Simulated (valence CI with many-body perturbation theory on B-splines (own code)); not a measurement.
## Sensitivity of CI+MBPT for Lr⁶⁴⁺

Computed by configuration interaction combined with many-body perturbation theory (CI+MBPT): three valence electrons over a frozen Dirac-Fock core [Kr], radial functions for each j: 6 s, 6 p, 5 d, 5 f, 1 g, with the one-electron correlation potential Σ1 (screened to all orders), the two-electron term Σ2, the three-electron term Σ3, Breit, model QED; selected single and double excitations, second order for the rest, scaled by the run's own slope (own B-spline code, finite nucleus).

No measured spectrum was set against this ion. As an estimate, large intervals hold to a few tenths of a per cent, small ones and those within an open d or f shell to about a per cent. The list stops below the first excitations out of the core. Only levels of the ground parity were solved; by the run's estimate the other parity begins above the list, which can be wrong where configurations are misplaced.

The reference run has the lowest level (4d3/2^3) J=3/2 and an ionisation energy of 4449.45 eV. Its largest variational space holds 2284 state functions.

Levels are named by their leading jj configuration (3d3/2^4 stands for four electrons in 3d with j = 3/2), which in mixed levels can hold well under half, so a name can repeat and another be missing. Letters in brackets count levels of one name in rising energy.

Changed runs:
A. scale of Σ1 1 → 0.8
B. box radius (bohr) 2.2974 → 1.77
C. size limit of the variational space 10000 → 6000
D. scale of Σ2 1 → 3 (bad on purpose)

Excitation energies of the reference run in cm⁻¹, and shifts in cm⁻¹:

```csv
Level,Reference,A,B,C,D
(4d3/2^2 4d5/2) J=5/2 [a],803152,-382,+0.1,0,+2704
(4d3/2^2 4d5/2) J=3/2,829901,-382,+0.2,0,+1084
(4d3/2^2 4d5/2) J=9/2,855220,-383,+0.2,0,-3236
(4d3/2^2 4d5/2) J=7/2,858464,-384,+0.2,0,-1890
(4d3/2^2 4d5/2) J=1/2,858689,-382,+0.2,0,+21
(4d3/2^2 4d5/2) J=5/2 [b],981570,-385,+0.2,0,-3726
(4d3/2 4d5/2^2) J=7/2 [a],1649670,-762,+0.2,0,+5268
(4d3/2 4d5/2^2) J=9/2,1677780,-764,+0.2,0,+2242
(4d3/2 4d5/2^2) J=3/2,1698610,-763,+0.2,0,+5905
(4d3/2 4d5/2^2) J=1/2,1714570,-763,+0.3,0,+4524
(4d3/2 4d5/2^2) J=5/2 [a],1714660,-762,+0.3,0,+1660
(4d3/2 4d5/2^2) J=11/2,1724840,-764,+0.3,0,-2447
Ionisation energy (eV),4449.45,-0.65,+0.00072,0,+4.28
```

No effect on these energies: C.

Run times: 5 timed runs behind this took 20 to 22 s of wall time each (median 21 s), on one thread of Intel Xeon 6975P-C (Granite Rapids). The hosts were shared with other jobs.
